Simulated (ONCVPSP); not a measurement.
**Before and after: ONCV potential for Pu (Z = 94)**

- Element: plutonium
- Generator: ONCVPSP 4.0.1
- Type: optimised norm-conserving Vanderbilt (ONCV)
- Functional: LDA (Perdew-Wang 92)
- Relativity: non-relativistic
- Frozen core: [Xe] 4f14 5d10
- Valence charge: 16
- Reference configuration: 5f6 6s2 6p6 (charge +2)
- Partial waves: 6s: rc 2.95 bohr, ncon 4, nbas 7, qcut 3.6 1/bohr, 2 projectors, debl 3.5 Ha; 6p: rc 1.85 bohr, ncon 3, nbas 8, qcut 3.8 1/bohr, 2 projectors, debl 1.5 Ha; d scattering state at 0.17 Ha: rc 2.50 bohr, ncon 3, nbas 6, qcut 4.6 1/bohr, 3 projectors, debl 1.6 Ha; 5f: rc 1.25 bohr, ncon 3, nbas 8, qcut 9.8 1/bohr, 2 projectors, debl 0.7 Ha
- Local potential: polynomial inside 1.00 bohr (lpopt 5, dvloc0 3 Ha)
- Core correction: polynomial model core, fcfact 0.4

In the s channel the program set the typed energies aside and used -1.743, 0.050 Ha. In the d channel the program set the typed energies aside and used 0.050, 1.650, 3.250 Ha. In the f channel the program set the typed energies aside and used -0.759, 0.250 Ha.

All-electron outer shells of the reference configuration (LDA (PZ), non-relativistic, ld1.x):

```tsv
shell	level (eV)	outermost node (bohr)	outermost maximum (bohr)
6p	-33.29	0.90	1.64
5f	-20.64	0.41	0.95
```

Change: all radii but the core radius scaled by about 1.22 (s 3.60, p 2.26, d 3.06, f 1.52 bohr); local potential polynomial inside 1.22 bohr (lpopt 5, dvloc0 3 Ha). In the s channel the program set the typed energies aside and used -1.743, 0.050 Ha. In the d channel the program set the typed energies aside and used -0.512, 1.088, 2.688 Ha. In the f channel the program set the typed energies aside and used -0.759, 0.250 Ha.

Cutoffs: the cutoffs (Ha) at which the residual kinetic energy of the hardest occupied pseudo-wave falls to 1 and 0.1 mHa per electron; they do not see the model core or the augmentation charge, which bear on the density cutoff. Errors are all-electron minus pseudo energies relative to the spin-unpolarised reference configuration.

**Question.** How do hardness, ghosts and transferability respond?

**Answer.** The potential gets softer (50 Ha and 186 Ha → 41 Ha and 46 Ha); the bound ghosts move from p, s to s; the lowest positive-energy flag moves from s at 41.5 eV to p at 7.2 eV; of the 4 tests that both files solve, the error grows in 4 and shrinks in 0 by more than 15 % and 0.3 meV (median size 8.6 → 24.1 meV). A larger radius leaves more room for a smooth pseudo-wave, so fewer plane waves are needed. More of the atom is replaced by a form fitted at one configuration, so other configurations suffer.

```tsv
quantity	base	changed
cutoff, loose	50 Ha	41 Ha
cutoff, tight	186 Ha	46 Ha
loose cutoff by channel	s 4.1 Ha, p 41 Ha, f 50 Ha	s 2.7 Ha, p 4.4 Ha, f 41 Ha
bound ghosts	s, p	s
GHOST(+) flags under 300 eV	s at 41.5 eV, d at 112.0 eV	p at 7.2 eV, d at 148.7 eV
error for 5f6 6s2 6p6 7s2, meV [ΔE -15.60 eV]	+9.6	+27
error for 5f6 6s2 6p6 7s1, meV [ΔE -10.09 eV]	+6.1	+17
error for 5f5 6s2 6p6, meV [ΔE 27.73 eV]	+8.7	+88
error for 5f6 6s2 6p6 6d0.5 7s1.5, meV [ΔE -15.30 eV]	+8.5	+21
rms error of d²Exc/dni dnj with the model core, mHa	2.27	2.74
```

 A true bound ghost makes a file unfit for plane-wave use even where its test errors are small: the radial tests pick states by their node count and pass the ghost by.

Cost: of two timed runs behind this, the shorter took 7.2 s of wall time and the longer 7.7 s, on one thread (processor not recorded).
